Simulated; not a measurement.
`C=NB(F)F` + HI → `FB(F)I` + `C=N` at 500 K and 1 bar (ligand exchange at a B–N bond).

Calculated with an electronic-structure code (gas phase, PBE0-D4/def2-TZVP geometries, no zero-point term in ΔE). CCSD(T)/CBS is the MP2 limit (def2-TZVPP, def2-QZVPP) plus CCSD(T) − MP2 in def2-TZVPP, frozen cores. This one scheme is used for every species. Elements past krypton have def2 core potentials. For I outer-core shells are correlated without core-valence functions, which leaves a few kJ/mol of doubt a bond. One conformer a species, not always the lowest.

| species | CCSD(T)/CBS energy (Eh) | H − E (kJ/mol) | S (J/(mol·K)) |
| --- | --- | --- | --- |
| `C=NB(F)F` | -318.45710 | 140.6 | 349.2 |
| HI | -298.03592 | 28.6 | 221.6 |
| `FB(F)I` | -521.96394 | 52.1 | 328.7 |
| `C=N` | -94.52360 | 124.2 | 249.5 |

H − E and S are ideal-gas, rigid-rotor, harmonic terms from PBE0-D4/def2-TZVP, for one conformer and one mirror image of each species. 1 Eh = 2625.50 kJ/mol, R = 8.31446 J/(mol·K).

**Question.** By hand: ΔE, ΔH, ΔS and ΔG.

**Answer.** ΔE = (-521.96394) + (-94.52360) − (-318.45710) − (-298.03592) = 0.00548 Eh = 14.4 kJ/mol. Δ(H − E) = 52.1 + 124.2 − 140.6 − 28.6 = 7.1, so ΔH = 21.5 kJ/mol. ΔS = 328.7 + 249.5 − 349.2 − 221.6 = 7.4 J/(mol·K). ΔG = 21.5 − 500 × (7.4)/1000 = 17.8 kJ/mol.

**Question.** By hand: the equilibrium constant, and the temperature at which ΔG would vanish if ΔH and ΔS stayed fixed.

**Answer.** log₁₀ K = −ΔG/(RT ln 10) = -1.9. ΔG = 0 at ΔH/ΔS = 2905 K, far beyond where these terms or the molecules hold.

The number of gas molecules stays the same, so ΔS is small and ΔH decides. A doubt of 5 kJ/mol in ΔE shifts log₁₀ K by 0.5 here. Other conformers and mirror images would add mixing entropy, several J/(mol·K) or more a flexible species. These are equilibria of isolated gas molecules and say nothing of rates. Largest T1 diagnostic: 0.013 (customary marks: 0.02 for closed shells, 0.045 for open ones).

Wall-clock times of runs on species here (2 to 7 atoms): PBE0-D4/def2-TZVPP single point (4 runs), 0.35 to 7.5 s each on 2 threads; PBE0-D4/def2-TZVP relaxation (4 runs), 2 s to 1.8 min each on 2 threads; CCSD(T)/def2-QZVPP single point (3 runs), 2.6 to 35 s each on 2 threads, plus one NVIDIA H100 GPU for one of the runs; PBE0-D4/def2-TZVP vibrational analysis (4 runs), 3.6 s to 2.7 min each on 2 threads. The processor was Arm Neoverse V2 (where recorded). Some hosts and some GPUs were shared, so the times are rough. The program was a development build.
